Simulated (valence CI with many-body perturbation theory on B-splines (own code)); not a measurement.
**Fr⁸¹⁺: E2, E3, M2 decay**

Computed by valence CI with perturbative core correlation (CI+MBPT): four valence electrons over a frozen Dirac-Fock core [He], radial functions for each j: 11 s, 11 p, 10 d, 8 f, 5 g, 2 h, with the one-electron correlation potential Σ1, the two-electron term Σ2, the three-electron term Σ3, Breit, model QED; selected CI, second order for the rest, scaled by the run's own slope (own B-spline code, finite nucleus).

The last digits are not significant, and no measured levels were compared; by estimate large intervals hold to a few tenths of a per cent, small ones and those within an open d or f shell to about a per cent. Among the levels kept, up to 1100 cm⁻¹ of a level comes from second order outside the variational space, and about a tenth of that is noise between levels of different J, which matters for small intervals.

Lines 51 to 87 of 87 in falling wavelength, among levels below 1642.4 Ry, chosen from the decays that carry over 1 % of a level's rate. Wavelengths and rates use the calculated energies. Electric multipoles are in the length gauge, E1 and E2 with the static RPA response of the core. Weak lines are less certain than strong ones. Lines between different terms over intervals too small for the method are left out, as are lines whose strength nearly cancels. The highest levels of a list are the least certain.

Levels are named by their leading jj configuration (3d3/2^4 stands for four electrons in 3d with j = 3/2), which in mixed levels can hold well under half, so a name can repeat and another be missing. Letters in brackets count levels of one name in rising energy.

```csv
λ vac (nm),Upper,Lower,Type,A (s⁻¹),Branch %
0.07521,(2s^2 2p3/2 3p3/2) J=3,(2s^2 2p1/2 2p3/2) J=1,E2,3.03e+12,12.0
0.07520,(2s^2 2p3/2 3p3/2) J=1,(2s^2 2p1/2 2p3/2) J=1,E2,5.05e+11,1.9
0.07511,(2s^2 2p3/2 3p3/2) J=2,(2s^2 2p1/2 2p3/2) J=2,E2,3.51e+12,13.2
0.07503,(2s^2 2p3/2 3p3/2) J=2,(2s^2 2p1/2 2p3/2) J=1,E2,1.52e+12,5.7
0.07495,(2s^2 2p3/2 3p3/2) J=0,(2s^2 2p1/2 2p3/2) J=2,E2,4.95e+12,14.9
0.07420,(2s 2p1/2 2p3/2 3d5/2) J=5,(2s 2p1/2^2 2p3/2) J=2,E3,5.56e+10,9.7
0.07393,(2s 2p1/2 2p3/2 3p3/2) J=4,(2s^2 2p1/2 2p3/2) J=2,M2,2.75e+11,2.7
0.07352,(2p1/2^2 2p3/2 3d3/2) J=2,(2s 2p1/2^2 2p3/2) J=1,E2,1.01e+13,2.4
0.07351,(2s 2p1/2 2p3/2 3d3/2) J=3 [a],(2s^2 2p1/2 2p3/2) J=1,E2,1.43e+13,1.5
0.07348,(2p1/2^2 2p3/2 3d3/2) J=3,(2s 2p1/2^2 2p3/2) J=1,E2,1.58e+13,7.6
0.07343,(2s 2p1/2 2p3/2 3d3/2) J=4,(2s^2 2p1/2 2p3/2) J=2,E2,1.98e+13,17.1
0.07340,(2s 2p1/2^2 3d3/2) J=2,(2s^2 2p1/2^2) J=0,E2,2.10e+13,3.8
0.07305,(2s 2p1/2 2p3/2 3d3/2) J=2 [c],(2s^2 2p1/2 2p3/2) J=2,E2,5.46e+12,1.1
0.07305,(2p1/2^2 2p3/2 3d3/2) J=2,(2s 2p1/2^2 2p3/2) J=2,E2,2.03e+13,4.7
0.07304,(2s 2p1/2 2p3/2 3d3/2) J=3 [c],(2s^2 2p1/2 2p3/2) J=2,E2,9.32e+12,3.1
0.07301,(2p1/2^2 2p3/2 3d3/2) J=3,(2s 2p1/2^2 2p3/2) J=2,E2,1.42e+13,6.9
0.07298,(2p1/2^2 2p3/2 3d3/2) J=1,(2s 2p1/2^2 2p3/2) J=2,E2,2.78e+13,2.9
0.07298,(2s 2p1/2 2p3/2 3d3/2) J=2 [c],(2s^2 2p1/2 2p3/2) J=1,E2,8.34e+12,1.7
0.07296,(2s 2p1/2 2p3/2 3d3/2) J=3 [c],(2s^2 2p1/2 2p3/2) J=1,E2,3.32e+12,1.1
0.07295,(2p1/2^2 2p3/2 3d3/2) J=0,(2s 2p1/2^2 2p3/2) J=2,E2,3.04e+13,27.4
0.07293,(2s 2p1/2 2p3/2 3d3/2) J=1 [c],(2s^2 2p1/2 2p3/2) J=1,E2,1.57e+13,1.5
0.07272,(2s 2p1/2 2p3/2 3d5/2) J=4 [a],(2s^2 2p1/2 2p3/2) J=2,E2,1.51e+12,2.0
0.07240,(2s 2p1/2 2p3/2 3d5/2) J=1 [a],(2s^2 2p1/2 2p3/2) J=1,E2,3.69e+13,1.2
0.07236,(2s 2p1/2 2p3/2 3d5/2) J=2 [b],(2s^2 2p1/2 2p3/2) J=2,E2,3.52e+13,1.3
0.07235,(2s 2p1/2^2 3d5/2) J=2,(2s^2 2p1/2^2) J=0,E2,3.96e+13,1.3
0.07230,(2s 2p1/2 2p3/2 3d5/2) J=1 [b],(2s^2 2p1/2 2p3/2) J=2,E2,3.93e+13,1.3
0.07226,(2s 2p1/2 2p3/2 3d5/2) J=0,(2s^2 2p1/2 2p3/2) J=2,E2,3.99e+13,1.2
0.07211,(2p1/2^2 2p3/2 3d5/2) J=4,(2s 2p1/2^2 2p3/2) J=2,E2,3.15e+13,42.9
0.07207,(2s 2p1/2 2p3/2 3d5/2) J=4 [c],(2s^2 2p1/2 2p3/2) J=2,E2,2.18e+13,2.0
0.07202,(2s 2p1/2 2p3/2 3d5/2) J=3 [c],(2s^2 2p1/2 2p3/2) J=1,E2,2.08e+13,2.5
0.07003,(2s^2 2p1/2 4p1/2) J=0,(2s^2 2p1/2 2p3/2) J=2,E2,2.27e+12,1.0
0.06837,(2s 2p1/2^2 4f7/2) J=3,(2s 2p1/2^2 2p3/2) J=1,E2,1.54e+13,2.4
0.06796,(2s 2p1/2^2 4f7/2) J=4,(2s 2p1/2^2 2p3/2) J=2,E2,1.67e+13,2.6
0.06789,(2s^2 2p1/2 4f7/2) J=4,(2s^2 2p1/2 2p3/2) J=2,E2,1.68e+13,2.6
0.06783,(2s^2 2p1/2 4f7/2) J=3,(2s^2 2p1/2 2p3/2) J=1,E2,1.45e+13,2.2
0.05871,(2s^2 2p1/2 4p3/2) J=2,(2s^2 2p1/2^2) J=0,E2,1.71e+12,1.5
0.05829,(2s^2 2p1/2 4f5/2) J=2,(2s^2 2p1/2^2) J=0,E2,1.64e+13,2.4
```

The run behind this took 1.8 min of wall time on one thread of Arm Neoverse V1. The host was shared, so the time is rough.
